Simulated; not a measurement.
Two members of one family (Series SiMeX3), computed with an electronic-structure code in the gas phase. Binding counts from free atoms in the multiplicity of their measured ground term, without zero-point energy. The structures are stationary points that may keep the symmetry of their start.

First: SiMeF3 (singlet, charge 0, PBE-D4/def2-SVP geometry).

Cartesian coordinates in Å:
```
Si -0.728 -0.048 -0.420
C 0.867 0.056 0.500
H 1.715 -0.210 -0.162
H 0.865 -0.638 1.363
H 1.030 1.084 0.880
F -1.993 0.324 0.524
F -0.992 -1.536 -1.002
F -0.763 0.968 -1.682
```

```tsv
level	HOMO (eV)	LUMO (eV)	gap (eV)	binding per atom (eV)
PBE-D4/def2-TZVP	-8.98	-0.21	8.77	4.46
r2SCAN-D4/def2-TZVP	-9.35	0.51	9.86	4.42
B3LYP-D4/6-31G	-10.45	0.30	10.76	3.90
PBE0-D4/def2-SVP	-10.46	1.09	11.55	4.32
PBE0-D4/def2-TZVP	-10.55	0.67	11.22	4.36
```

Second: SiMe(OAc)3 (singlet, charge 0, PBE-D4/def2-SVP geometry).

```csv
atom,x (Å),y (Å),z (Å)
Si1,0.3896,0.3529,-0.5316
C2,0.9745,0.8862,-2.1997
H3,1.3034,1.9442,-2.1758
H4,0.1454,0.7810,-2.9249
H5,1.8271,0.2512,-2.5092
O6,1.5437,0.5441,0.7185
C7,2.7436,-0.0994,0.6383
C8,3.5818,0.1201,1.8710
O9,3.0633,-0.7675,-0.3269
H10,4.5637,-0.3689,1.7516
H11,3.0547,-0.2947,2.7539
H12,3.7076,1.2054,2.0550
O13,-0.0666,-1.2868,-0.4019
C14,-1.2377,-1.6772,-0.9791
C15,-1.6591,-3.0474,-0.5301
O16,-1.8544,-0.9503,-1.7381
H17,-2.5047,-3.4067,-1.1421
H18,-1.9713,-2.9724,0.5316
H19,-0.8087,-3.7544,-0.5736
O20,-0.8496,1.4131,-0.0574
C21,-1.8531,1.1384,0.8298
C22,-2.8581,2.2605,0.8756
O23,-1.9134,0.1076,1.4676
H24,-3.5845,2.0853,1.6884
H25,-3.3892,2.3025,-0.0976
H26,-2.3481,3.2333,1.0068
```

Q: What does the change do? Estimate second minus first.

A: 
| level | Δ HOMO (eV) | Δ LUMO (eV) | Δ gap (eV) | Δ binding per atom (eV) |
| --- | --- | --- | --- | --- |
| PBE-D4/def2-TZVP | 2.57 | -1.18 | -3.75 | 0.29 |
| r2SCAN-D4/def2-TZVP | 2.59 | -1.62 | -4.21 | 0.22 |
| B3LYP-D4/6-31G | 2.72 | -0.82 | -3.54 | 0.42 |
| PBE0-D4/def2-SVP | 2.46 | -1.20 | -3.67 | 0.35 |
| PBE0-D4/def2-TZVP | 2.46 | -0.91 | -3.38 | 0.26 |

Wall time of the runs with 8 to 26 atoms in the input: PBE-D4/def2-TZVP single point (4 runs), 1.4 to 14 s each; B3LYP-D4/6-31G single point (2 runs), 0.6 to 6 s each; PBE0-D4/def2-TZVP single point (4 runs), 1.6 to 58 s each; r2SCAN-D4/def2-TZVP single point (4 runs), 2.5 to 28 s each; PBE0-D4/def2-SVP single point (4 runs), 0.75 to 26 s each; PBE-D4/def2-SVP relaxation (2 runs), 4 to 60 s each. They ran on 4 threads of Arm Neoverse V1 or Arm Neoverse V2. The times give a sense of scale, and aren't a controlled comparison. The hosts were shared, and the program was a development build.
